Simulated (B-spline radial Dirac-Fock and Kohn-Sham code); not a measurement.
# Isotope-shift constants of the inner levels of Ra

System: neutral radium, [Rn] 7s2.

Level of theory: first-order field-shift and mass-shift constants from Dirac-Fock ground and hole states with a Fermi nucleus; the mass shift has no relativistic recoil terms; an atomic code on a B-spline grid. A binding energy shifts by δE = F·δ⟨r²⟩ + (K_N + K_S)·δ(1/M); F is taken for a change of radius at fixed skin thickness and so holds the higher radial moments.

| level | F (meV/fm²) |
| --- | --- |
| K (1s) | -2860 |
| L1 (2s) | -463.8 |
| L2 (2p1/2) | -23.35 |
| L3 (2p3/2) | 16.95 |
| M1 (3s) | -108.5 |
| M2 (3p1/2) | -5.743 |
| M3 (3p3/2) | 5.233 |
| M4 (3d3/2) | 4.922 |
| M5 (3d5/2) | 4.616 |

The mass shift is not given and not included below: at this Z its relativistic corrections are large. It matters little for K lines but can be comparable with the field shift of L lines.

Field shifts alone in meV from A = 226 (mass 226.0254 u, rms radius 5.7211 fm); radii from Angeli and Marinova (2013).

```tsv
A	mass (u)	radius (fm)	Kα1	Kα2	Kβ1	Lα1
208	208.0019	5.585	+4427.2	+4365.2	+4409.2	-19.0
209	209.0020	5.5853	+4417.6	+4355.7	+4399.6	-18.9
211	211.0009	5.5929	+4173.2	+4114.7	+4156.2	-17.9
212	211.9998	5.5991	+3973.5	+3917.9	+3957.3	-17.0
214	214.0001	5.6079	+3689.8	+3638.1	+3674.8	-15.8
224	224.0202	5.7046	+542.4	+534.8	+540.2	-2.3
225	225.0236	5.715	?	?	?	?
227	227.0292	5.7283	-237.2	-233.9	-236.2	+1.0
229	229.0350	5.7455	-805.0	-793.7	-801.7	+3.5
232	232.0435	5.7714	-1663.2	-1639.9	-1656.4	+7.1
```

Question: What are the shifts for A = 225?

Answer: Kα1 +200.7 meV; Kα2 +197.9 meV; Kβ1 +199.9 meV; Lα1 -0.9 meV.

Values without a named source are computed, but for edge energies of neutral atoms, which are taken from tables.
